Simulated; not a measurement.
`[NH2][AlH][CH]([SiH3])Cl` + H₂ → `[NH2][AlH][CH2][SiH3]` + HCl  (hydrogenolysis of a C–Cl bond)

Computed with an electronic-structure code on PBE0-D4/def2-TZVP structures; ΔE is electronic, products minus reactants. CBS: MP2 limit from def2 TZ/QZ plus the TZ coupled-cluster correction, frozen cores. This one scheme is used for every species. Functionals use def2-TZVPP. B3LYP here is the variant with VWN-RPA as its local correlation; programs differ in this. Each species was taken in one conformer, which may not be the lowest.

Problem. Is it downhill or uphill in electronic energy at CCSD(T)/CBS, and by how much? (Estimate.)

Solution. The calculation gave: Downhill: ΔE = -97.6 kJ/mol.

Problem. What do these levels give: PBE0-D4, B3LYP, CCSD/def2-TZVPP, MP2/def2-QZVPP, HF/CBS(def2), CCSD/CBS(def2)? (Best estimate.)

Solution. The program gave: PBE0-D4 -99.0, B3LYP -104.5, CCSD/def2-TZVPP -107.9, MP2/def2-QZVPP -96.0, HF/CBS(def2) -118.6, CCSD/CBS(def2) -103.3 kJ/mol.

Largest T1 diagnostic among the species: 0.011.

In def2-TZVPP, CCSD(T) changes the Hartree–Fock value by +16.2 kJ/mol (the triples alone add +5.7 kJ/mol) and MP2 changes it by +19.8 kJ/mol. From PBE to PBE0 (25 % exact exchange), in def2-TZVPP and without D4, ΔE moves by −7.1 kJ/mol. The D4 term adds +10.2 kJ/mol with B3LYP and +5.4 kJ/mol with PBE0; it sums over pairs of atoms, weighted by their polarisabilities, and B3LYP, whose exchange is more repulsive, gets the larger term.

Wall times of runs on species here (2 to 12 atoms): CCSD(T)/def2-QZVPP single point (2 runs), 0.15 to 0.95 s each on 2 threads; CCSD(T)/def2-TZVPP single point (4 runs), 0.1 s to 2.9 min each on 2 to 4 threads. They ran on Arm Neoverse V2 or virtual AMD Turin (where recorded). Some hosts were shared, so the times are rough. The program was a development build.
